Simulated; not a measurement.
The numbers below are computed, except where a source is named.
All-electron atom: Og0.75+ in [Rn] 5f14 6d10 7s2 7p(up 3, down 2.25) (fractional occupations, a model configuration).

Code: a radial shooting solver on a logarithmic mesh with Libxc functionals. Model: scalar-relativistic Kohn-Sham, PBE, spin-polarised, spherical densities, finite nucleus; Fermi nuclear charge, rms radius 6.14 fm (estimated from 0.836 A^(1/3) + 0.57 fm).

Energy parts (hartree):
part                        energy
total                  -54156.8839
kinetic                 75574.2074
electron-nucleus      -147776.6878
Hartree                 18801.6490
exchange-correlation     -756.0524

Orbitals (lengths in bohr, moments of r in powers of bohr; <r^-3> diverges for s and p1/2; r(90%) holds 90 % of the orbital's charge):
\begin{tabular}{lrrrrrr}
orbital & occ. & eigenvalue (hartree) & <r> & r(90%) & <r^2> & <r^-3> \\ \hline
1s up & 1 & -8184.041 & 0.008801 & 0.0170 & 0.0001153 & - \\
1s down & 1 & -8184.041 & 0.008801 & 0.0170 & 0.0001153 & - \\
2s up & 1 & -1713.742 & 0.03707 & 0.0591 & 0.001664 & - \\
2s down & 1 & -1713.742 & 0.03707 & 0.0591 & 0.001664 & - \\
2p up & 3 & -1232.733 & 0.03876 & 0.0640 & 0.001858 & 151000 \\
2p down & 3 & -1232.733 & 0.03876 & 0.0640 & 0.001858 & 151000 \\
3s up & 1 & -465.9617 & 0.09761 & 0.145 & 0.01098 & - \\
3s down & 1 & -465.9615 & 0.09761 & 0.145 & 0.01098 & - \\
3p up & 3 & -338.6310 & 0.1092 & 0.164 & 0.01390 & 40700 \\
3p down & 3 & -338.6308 & 0.1092 & 0.164 & 0.01390 & 40700 \\
3d up & 5 & -270.0031 & 0.1015 & 0.157 & 0.01202 & 3268 \\
3d down & 5 & -270.0029 & 0.1015 & 0.157 & 0.01202 & 3268 \\
4s up & 1 & -137.4265 & 0.2081 & 0.298 & 0.04896 & - \\
4s down & 1 & -137.4262 & 0.2081 & 0.298 & 0.04896 & - \\
4p up & 3 & -96.33864 & 0.2385 & 0.343 & 0.06463 & 12100 \\
4p down & 3 & -96.33834 & 0.2385 & 0.343 & 0.06463 & 12100 \\
4d up & 5 & -70.30353 & 0.2469 & 0.363 & 0.06998 & 922.7 \\
4d down & 5 & -70.30322 & 0.2469 & 0.363 & 0.06998 & 922.7 \\
4f up & 7 & -47.25386 & 0.2330 & 0.353 & 0.06240 & 216.4 \\
4f down & 7 & -47.25356 & 0.2330 & 0.353 & 0.06240 & 216.4 \\
5s up & 1 & -38.19435 & 0.4069 & 0.571 & 0.1851 & - \\
5s down & 1 & -38.19378 & 0.4069 & 0.571 & 0.1851 & - \\
5p up & 3 & -24.32606 & 0.4780 & 0.675 & 0.2563 & 3602 \\
5p down & 3 & -24.32555 & 0.4780 & 0.675 & 0.2563 & 3602 \\
5d up & 5 & -14.63495 & 0.5352 & 0.768 & 0.3238 & 247.7 \\
5d down & 5 & -14.63433 & 0.5352 & 0.767 & 0.3238 & 247.7 \\
5f up & 7 & -5.92896 & 0.6110 & 0.908 & 0.4301 & 45.68 \\
5f down & 7 & -5.92812 & 0.6110 & 0.908 & 0.4301 & 45.68 \\
6s up & 1 & -8.38422 & 0.8025 & 1.12 & 0.7161 & - \\
6s down & 1 & -8.38281 & 0.8025 & 1.12 & 0.7162 & - \\
6p up & 3 & -4.35074 & 1.000 & 1.41 & 1.115 & 835.9 \\
6p down & 3 & -4.34950 & 0.9999 & 1.41 & 1.115 & 836.0 \\
6d up & 5 & -1.56202 & 1.299 & 1.89 & 1.908 & 41.30 \\
6d down & 5 & -1.55853 & 1.296 & 1.88 & 1.900 & 41.44 \\
7s up & 1 & -1.25434 & 1.784 & 2.54 & 3.550 & - \\
7s down & 1 & -1.24338 & 1.779 & 2.53 & 3.531 & - \\
7p up & 3 & -0.47594 & 2.583 & 3.76 & 7.526 & 102.3 \\
7p down & 2.25 & -0.45971 & 2.591 & 3.78 & 7.588 & 102.3 \\
\end{tabular}

The highest occupied level is 7p down at -12.509 eV. The density falls to 0.001 e/bohr^3 at r = 4.54 bohr. Summed over all electrons, <r^2> = 87.36 bohr^2, which gives a Langevin (diamagnetic) susceptibility term of -69.2 x 10^-6 cm^3/mol. Spin moment in Bohr magnetons: 0.75.

Cost: the run behind this took 0.47 s of wall time on one thread (processor not recorded).
